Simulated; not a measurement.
**C2H4FSi−: structure from calculated spectroscopic constants**

These gas-phase data were calculated for one isomer of C2H4FSi− at BLYP-D3(BJ)/def2-SVPD (harmonic, unscaled wavenumbers; equilibrium rotational constants with average atomic masses):

- rotational constants: 10.48, 4.024, 2.998 GHz
- all wavenumbers above 1500 cm⁻¹: 3057, 2979, 2923, 1787, 1533

Candidates:

(1) `F[Si-]1CC1`, a singlet
(2) `C/C=[Si-]\F`, a singlet
(3) `C=C[SiH-]F`, a singlet
(4) `C/C=[Si-]/F`, a singlet

**Question.** Which structure fits?

**Answer.** Candidate (3). 3 modes lie between 2750 and 3290 cm⁻¹, one for each C–H bond, while (1) has 4, (2) has 4, (4) has 4.

The same quantities for all candidates:

```tsv
	rotational constants (GHz)	wavenumbers above 1500 cm⁻¹	E above the lowest, BLYP-D3(BJ)/def2-SVPD (kcal/mol)
(1)	10.72, 4.503, 4.278	3046, 3023, 2965, 2954	1.0
(2)	10.33, 4.082, 2.981	2971, 2944, 2821, 2818	0.0
(3)	10.48, 4.024, 2.998	3057, 2979, 2923, 1787, 1533	0.8
(4)	21.39, 2.88, 2.579	2955, 2915, 2814, 2811	0.9
```

Each candidate is one conformer. Programs: an electronic-structure code.

Time and hardware: 8 timed runs behind this (inputs of 8 atoms) took 40 s to 3.4 min of wall time each (median 2.1 min), on 2 threads of AMD EPYC (Zen 3). Launch command: `dft run input.yaml --threads 2 --pin off --max-ram 4350MiB --events-out events.jsonl --progress --plain --runs-dir runs`. The hosts were shared, and the program was a development build.
